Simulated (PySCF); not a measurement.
Predicted microwave data (PBE0/pcSseg-1 in PySCF (dipole) on a GFN2-xTB geometry, gas phase) for one isomer of C8H8O:

| Item | Value |
| --- | --- |
| Rotational constants | A = 4019, B = 1002, C = 888.6 MHz |
| Dipole components | \|μa\| = 2.28 D, \|μb\| = 1.32 D, \|μc\| = 0.86 D |
| Inertial defect | -61.53 u·Å² |
| κ | -0.93 |

Question: Which candidate fits, each taken in the one conformer that was computed?
A. `[CH2:1]=[CH:2][c:3]1[cH:4][cH:5][c:6]([OH:7])[cH:8][cH:9]1` with C1–C2–C3–C4 179°, C5–C6–O7–H 180° (4-vinylphenol)
B. `[O:1]=[CH:2][CH2:3][c:4]1[cH:5][cH:6][cH:7][cH:8][cH:9]1` with O1–C2–C3–C4 -122°, C2–C3–C4–C5 -85°
C. `[CH3:1][O:2][CH:3]1[c:4]2[cH:5][cH:6][cH:7][cH:8][c:9]21` with C1–O2–C3–C4 83°
D. `Cc1cccc(=O)cc1`
E. `[CH:1]#[C:2][C:3]1=[CH:4][CH2:5][CH2:6][CH2:7][C:8]1=[O:9]` with C3–C4–C5–C6 -21°, C4–C5–C6–C7 51°, C5–C6–C7–C8 -60°, C6–C7–C8–O9 -145°

Answer: B. It is O=CCc1ccccc1, a near-prolate asymmetric top, point group C1. The candidates at the same level (rigid rotor, commonest isotopes):

| SMILES | A (MHz) | B (MHz) | C (MHz) | μa (D) | μb (D) | μc (D) | Δ (u·Å²) | point group | rotor |
| --- | --- | --- | --- | --- | --- | --- | --- | --- | --- |
| O=CCc1ccccc1 | 4019 | 1002 | 888.6 | 2.28 | 1.32 | 0.86 | -61.53 | C1 | near-prolate asymmetric top |
| COC1c2ccccc21 | 4301 | 1122 | 943.7 | 0.23 | 1.12 | 0.54 | -32.58 | C1 | asymmetric top |
| C=Cc1ccc(O)cc1 | 5097 | 1002 | 837.1 | 0.34 | 1.35 | 0.00 | -0.01 | Cs | near-prolate asymmetric top |
| C#CC1=CCCCC1=O | 2885 | 1414 | 982.8 | 2.69 | 2.95 | 0.36 | -18.41 | C1 | asymmetric top |
| Cc1cccc(=O)cc1 | 3441 | 1257 | 926.0 | 4.99 | 0.82 | 0.00 | -3.12 | Cs | asymmetric top |

`Cc1cccc(=O)cc1` has B 25 % too high; `C#CC1=CCCCC1=O` has B 41 % too high; `C=Cc1ccc(O)cc1` has A 27 % too high; `COC1c2ccccc21` has B 12 % too high. No structure here is proved a minimum.

Run times: 5 timed runs behind this (PBE0/pcSseg-1 NMR shielding; inputs of 17 atoms) took 20 to 50 s of wall time each (median 30 s), on one thread of Intel Xeon 6975P-C (where recorded). Some hosts were shared, so the times are rough.
